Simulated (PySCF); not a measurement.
Species: C6H9OS (doublet state).
Geometry (GFN2-xTB, Å), atoms numbered from 1 in this order:
```xyz
17
C6H9OS angstrom
C      2.9933    0.6060    0.6232
C      2.5609   -0.1942   -0.2940
O      1.2896   -0.7257   -0.4529
C      0.3791   -0.4685    0.5646
C     -0.9596   -1.0873    0.1912
C     -1.5856   -0.1305   -0.8181
C     -1.5354    1.2494   -0.1835
S      0.0355    1.3319    0.7556
H      2.7352    1.1388    1.5028
H      3.1796   -0.5479   -1.1109
H      0.7750   -0.8110    1.5300
H     -0.8012   -2.0791   -0.2311
H     -1.5830   -1.1687    1.0829
H     -2.6112   -0.4105   -1.0595
H     -0.9909   -0.1445   -1.7330
H     -1.5444    2.0588   -0.9099
H     -2.3440    1.3953    0.5328
```

The hyperfine couplings belong to this conformer and change with its torsions.

Identity: `[H]/[C]=C\O[C@@H]1CCCS1` [radical].

Method used: UKS B3LYP, pcH-1 on C H O S, non-relativistic, mean-field spin-orbit, GIAO in PySCF 2.14.0. The structure is a single GFN2-xTB conformer in the gas phase; no vibrational or solvent corrections. Couplings are sensitive to structure, and on GFN2-xTB geometries they can be far from those on DFT ones. Stability of the SCF solution: not tested.

Principal values of hyperfine tensors in MHz (contact, dipolar and spin–orbit terms together), for some of the nuclei:

```json
{"atom": "C1", "isotope": "13C", "A1": "210.92", "A2": "231.42", "A3": "435.79"}
{"atom": "H10", "isotope": "1H", "A1": "79.40", "A2": "82.15", "A3": "96.37"}
{"atom": "C2", "isotope": "13C", "A1": "9.64", "A2": "28.28", "A3": "39.37"}
{"atom": "O3", "isotope": "17O", "A1": "-51.25", "A2": "-16.13", "A3": "-9.73"}
{"atom": "S8", "isotope": "33S", "A1": "9.66", "A2": "9.79", "A3": "14.27"}
{"atom": "H9", "isotope": "1H", "A1": "-26.94", "A2": "0.16", "A3": "46.57"}
{"atom": "C7", "isotope": "13C", "A1": "2.68", "A2": "2.79", "A3": "5.55"}
{"atom": "H17", "isotope": "1H", "A1": "1.49", "A2": "2.08", "A3": "3.40"}
```

Task: Give the isotropic coupling of each nucleus in MHz and in mT (g = 2.0022), and the anisotropic part.

Result: a_iso = (A1 + A2 + A3)/3, Ti = Ai − a_iso; 1 mT corresponds to 28.023 MHz. The tensors hold a spin–orbit part: the run splits a_iso into a_FC + a_SO, and T includes its anisotropic share.

```
atom  a_iso (MHz)    a_FC   a_SO  a_iso (mT)      T1      T2      T3
  C1       292.71  292.88  -0.17      10.445  -81.79  -61.29  143.08
 H10        85.97   85.98  -0.01       3.068   -6.58   -3.82   10.40
  C2        25.76   25.76   0.01       0.919  -16.12    2.52   13.61
  O3       -25.70  -25.66  -0.04      -0.917  -25.55    9.58   15.97
  S8        11.24   11.26  -0.02       0.401   -1.58   -1.45    3.03
  H9         6.60    6.61  -0.01       0.236  -33.54   -6.44   39.97
  C7         3.67    3.67   0.00       0.131   -0.99   -0.89    1.88
 H17         2.33    2.32   0.00       0.083   -0.83   -0.24    1.08
```

Task: What spin density at the nucleus of C7 lies behind its contact coupling (g_N = 1.40482)?

Result: a_FC = (2μ0/3) gₑ μB g_N μN ρ(0)/(2S·h) = 800.24 MHz × g_N × ρ(0)/(2S), with ρ in bohr⁻³. With a_FC = 3.67 MHz and 2S = 1, ρ(0) = 0.003263 bohr⁻³.

Task: C4 (13C, g_N = 1.40482) isn't in the table. Its spin density at the nucleus is 0.002159 bohr⁻³. What is its contact coupling?

Result: By the same relation, a_FC = 2.43 MHz. Its full tensor has the principal values 1.18, 2.62, 3.51 MHz.

Task: Which nucleus of the table has the largest anisotropic coupling, and what is its form?

Result: C1: -81.8, -61.3, 143.1 MHz (the dipolar term alone has -81.6, -61.4, 142.9), rhombic: the two smaller values differ by 14 % of the largest.

Task: What first-order splitting does H10 cause when the field lies along A1, A2 or A3 of its tensor (g taken as isotropic, no quadrupole term)?

Result: 2 lines (I = 1/2), spaced by |A_i|/(g × 13.996): 2.83, 2.93, 3.44 mT along the axes of A1, A2 and A3.

Time: 1.8 min (grids of density and orbitals included); peak memory 0.97 GiB. Hardware: an Arm Neoverse V2 with one thread, on a shared host.
